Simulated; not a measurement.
Task: Mc I, configuration [Rn] 5f14 6d10 7s1 7p3 7d1 (a chosen configuration; the ground configuration is not known). Method: scalar-relativistic Kohn-Sham, BLYP, spin-polarised, spherical densities, point nucleus; open shells are filled with parallel spins first (spin-orbit coupling, left out, can overturn this in heavy ions); computed with a radial shooting solver on a logarithmic mesh with Libxc functionals. Some entries of the table are withheld. Estimate them.

orbital  occ.  eigenvalue (eV)  r(max) (bohr)
1s up       1        -209221.5       0.004770
1s down     1        -209221.4       0.004770
2s up       1        -43233.37        0.03209
2s down     1        -43233.34        0.03209
2p up       3        -31415.31        0.03070
2p down     3        -31415.28        0.03070
3s up       1        -11660.90        0.09381
3s down     1        -11660.87        0.09381
3p up       3        -8530.109         0.1042
3p down     3        -8530.076         0.1042
3d up       5        -6814.617        0.08665
3d down     5        -6814.586        0.08665
4s up       1        -3385.211         0.2086
4s down     1        -3385.166         0.2086
4p up       3        -2377.615         0.2377
4p down     3        -2377.566         0.2377
4d up       5        -1725.932         0.2408
4d down     5        -1725.880         0.2408
4f up       7        -1134.772         0.2023
4f down     7        -1134.723         0.2023
5s up       1        -911.4264         0.4145
5s down     1        -911.3477         0.4145
5p up       3        -574.7986         0.4819
5p down     3        -574.7193         0.4819
5d up       5        -334.8967         0.5291
5d down     5        -334.7949         0.5291
6s up       1        -185.0684         0.8115
6s down     1        -184.8746         0.8115
5f up       7        -117.2220         0.5770
5f down     7        -117.0892         0.5769
6p up       3         -91.3509         0.9942
6p down     3         -91.0905         0.9941
6d up       5         -27.1897          1.253
6d down     5         -26.4404          1.247
7s up       1         -24.2035          1.784
7s down     0         -22.6363          1.767
7p up       3              (1)          2.519
7p down     0              (2)          2.529
7d up       1          -0.6137          5.594

Result: 
(1) 7p up eigenvalue (eV): -8.2339
(2) 7p down eigenvalue (eV): -6.4817

Timing: the run behind this needed 0.47 s (wall time) on one thread (processor not recorded).
